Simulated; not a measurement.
Np2+, 91 electrons, occupied as [Rn] 5f5.

Calculated with a radial shooting solver on a logarithmic mesh with Libxc functionals: scalar-relativistic Kohn-Sham, PBE, spin-unpolarised, spherical densities, point nucleus.

Energy parts (Ry):
| part | energy |
|---|---|
| total | -57533.4139 |
| kinetic | 68080.8912 |
| electron-nucleus | -145956.8526 |
| Hartree | 21304.7494 |
| exchange-correlation | -962.2019 |

Orbitals (lengths in bohr, moments of r in powers of bohr):
orbital,occ.,eigenvalue (Ry),<r^2>
1s,2,-8763.936,0.0002532
2s,2,-1645.998,0.003780
2p,6,-1361.247,0.003405
3s,2,-417.6002,0.02422
3p,6,-338.8180,0.02611
3d,10,-271.9027,0.02176
4s,2,-107.6581,0.1116
4p,6,-81.95265,0.1308
4d,10,-56.56486,0.1425
4f,14,-29.79621,0.1411
5s,2,-24.59654,0.4761
5p,6,-16.61879,0.6080
5d,10,-8.35144,0.8481
5f,5,-1.05267,2.655
6s,2,-4.43173,2.346
6p,6,-2.56817,3.637

The highest occupied level is 5f at -14.322 eV. Summed over all electrons, <r^2> = 57.73 bohr^2, which gives a Langevin (diamagnetic) susceptibility term of -45.7 x 10^-6 cm^3/mol.

Cost: the calculation behind this needed 0.26 s of wall time on one thread (processor not recorded).
